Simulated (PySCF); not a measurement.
Molecule: SMILES [SiH3]CC[SiH3], C2H10Si2.

Molfile (atoms numbered from 1):
```
C2H10Si2
     RDKit          3D

 14 13  0  0  0  0  0  0  0  0999 V2000
    2.1997   -0.5431   -0.5721 Si  0  0  0  0  0  4  0  0  0  0  0  0
    0.3630   -0.1156   -0.6773 C   0  0  0  0  0  0  0  0  0  0  0  0
   -0.3639   -0.1737    0.6715 C   0  0  0  0  0  0  0  0  0  0  0  0
   -2.1995    0.2581    0.5658 Si  0  0  0  0  0  4  0  0  0  0  0  0
    2.9015    0.4157    0.3383 H   0  0  0  0  0  0  0  0  0  0  0  0
    2.8395   -0.4781   -1.9231 H   0  0  0  0  0  0  0  0  0  0  0  0
    2.3772   -1.9240   -0.0225 H   0  0  0  0  0  0  0  0  0  0  0  0
    0.2755    0.8899   -1.1260 H   0  0  0  0  0  0  0  0  0  0  0  0
   -0.1035   -0.8053   -1.4030 H   0  0  0  0  0  0  0  0  0  0  0  0
   -0.2781   -1.1798    1.1190 H   0  0  0  0  0  0  0  0  0  0  0  0
    0.1038    0.5144    1.3979 H   0  0  0  0  0  0  0  0  0  0  0  0
   -2.3725    1.6479    0.0377 H   0  0  0  0  0  0  0  0  0  0  0  0
   -2.8456    0.1724    1.9126 H   0  0  0  0  0  0  0  0  0  0  0  0
   -2.8985   -0.6848   -0.3631 H   0  0  0  0  0  0  0  0  0  0  0  0
  1  2  1  0
  2  3  1  0
  3  4  1  0
  1  5  1  0
  1  6  1  0
  1  7  1  0
  2  8  1  0
  2  9  1  0
  3 10  1  0
  3 11  1  0
  4 12  1  0
  4 13  1  0
  4 14  1  0
M  END
```

Spin–spin couplings on one PBE0-D3(BJ)/def2-SVP geometry, PySCF 2.14.0 with density-fitted response routines, gas phase, non-relativistic, equivalent pairs averaged (spin–dipole term only in couplings to heteroatoms); isotopes 29Si, 1H, 13C; basis pcJ-1.

**Question.** How do the couplings (Hz) change with the functional? Times are CPU seconds on shared hosts with different chips, so compare them loosely.

**Answer.** 
| functional | functions | 1J(Si1,H5) | 1J(C2,H8) | 1J(Si1,C2) | 1J(C2,C3) | 2J(H8,H9) | 2J(Si1,H8) | 2J(C2,H10) | core-s |
| --- | --- | --- | --- | --- | --- | --- | --- | --- | --- |
| HF | 216 | -240.7 | 154.9 | -100.3 | 59.2 | -31.9 | 20.8 | -12.1 | 33 |
| LDA | 216 | -166.8 | 100.7 | -28.4 | 18.4 | -9.9 | 2.9 | -1.5 | 18 |
| PBE | 216 | -184.8 | 119.3 | -39.7 | 26.6 | -14.2 | 4.7 | -2.8 | 26 |
| KT2 | 216 | -211.4 | 125.7 | -34.7 | 18.4 | -19.3 | 6.2 | -3.3 | 29 |
| B3LYP | 216 | -206.3 | 129.8 | -51.3 | 32.7 | -16.1 | 6.2 | -3.2 | 27 |
| PBE0 | 216 | -192.4 | 122.7 | -49.6 | 31.3 | -16.4 | 7.3 | -4.0 | 39 |
| B97-2 | 216 | -203.6 | 116.8 | -58.2 | 31.1 | -14.3 | 6.0 | -3.2 | 40 |
| BHandHLYP | 216 | -218.1 | 138.9 | -65.3 | 40.9 | -19.6 | 9.6 | -5.0 | 45 |
| CAM-B3LYP | 216 | -202.1 | 127.0 | -52.8 | 33.0 | -16.4 | 7.2 | -3.4 | 57 |
